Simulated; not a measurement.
The numbers below are computed, except where a source is named.
Question: Ionisation of the neptunium ion Np2+, [Rn] 5f5, to [Rn] 5f4 as the strength of local exchange is varied. Level of theory: scalar-relativistic Kohn-Sham, Slater X-alpha exchange (alpha = 2/3 is LDA exchange), no correlation, spin-polarised, spherical densities, finite nucleus; open shells are filled with parallel spins first (spin-orbit coupling, left out, can overturn this in heavy ions); Fermi nuclear charge, rms radius 5.7436 fm (a radial shooting solver on a logarithmic mesh with Libxc functionals).

alpha  E(Np2+) (hartree)  exchange (hartree)  IE (eV)  -e of the level emptied (eV)  <r> of it (bohr)
0.563        -28652.2194           -384.9313   18.154                   12.269 (5f)             1.512
0.667        -28723.9987           -457.2305   20.330                   14.152 (5f)             1.451
0.752        -28782.8036           -516.5932   22.221                   15.830 (5f)             1.408
0.802        -28817.4530           -551.6264   23.378                   16.870 (5f)             1.386
0.899        -28884.7958           -619.8310   25.713                   18.994 (5f)             1.345
0.907        -28890.3571           -625.4702   25.911                   19.175 (5f)             1.342
?            -28948.1201           -684.1044   28.008                   21.105 (5f)             1.312

Which alpha was used in the last row?

Answer: alpha = 0.99. NIST Atomic Spectra Database: 19.7 +/- 0.4 eV (semi-empirical). The Delta-SCF value meets it near alpha = 0.64. Open shells are spherical and high-spin; term and fine-structure splittings are not resolved. Spin-orbit splitting is averaged out at the scalar-relativistic level.

Run times: 14 timed runs behind this took 0.34 to 0.36 s of wall time each (median 0.35 s), on one thread (processor not recorded).
